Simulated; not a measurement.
The fermium ion Fm88+, configuration [He] 2s2 2p5.75 3s2 4s0.25 (fractional occupations, a model configuration).

Calculated with a radial shooting solver on a logarithmic mesh with Libxc functionals: Dirac Kohn-Sham, PBE, spin-unpolarised, spherical densities, point nucleus; open shells fill j = l - 1/2 first.

Energy parts (Ry):
part                        energy
total                  -46229.1339
kinetic                 65024.4237
electron-nucleus      -113629.2514
Hartree                  2826.2301
exchange-correlation     -450.5362

Orbitals (lengths in bohr, moments of r in powers of bohr):
\begin{tabular}{lrrr}
orbital & occ. & eigenvalue (Ry) & <r^2> \\ \hline
1s1/2 & 2 & -11184.02 & 0.0002035 \\
2s1/2 & 2 & -2687.175 & 0.002887 \\
2p1/2 & 2 & -2629.896 & 0.001943 \\
2p3/2 & 3.75 & -2186.594 & 0.003033 \\
3s1/2 & 2 & -1092.452 & 0.01668 \\
4s1/2 & 0.25 & -582.4971 & 0.05793 \\
\end{tabular}

The highest occupied level is 4s1/2 at -7925.3 eV. Summed over all electrons, <r^2> = 0.06929 bohr^2, which gives a Langevin (diamagnetic) susceptibility term of -0.0549 x 10^-6 cm^3/mol. The density falls to 0.001 e/bohr^3 at r = 0.51 bohr.

Timing: the run behind this took 0.07 s of wall time on one thread (processor not recorded).
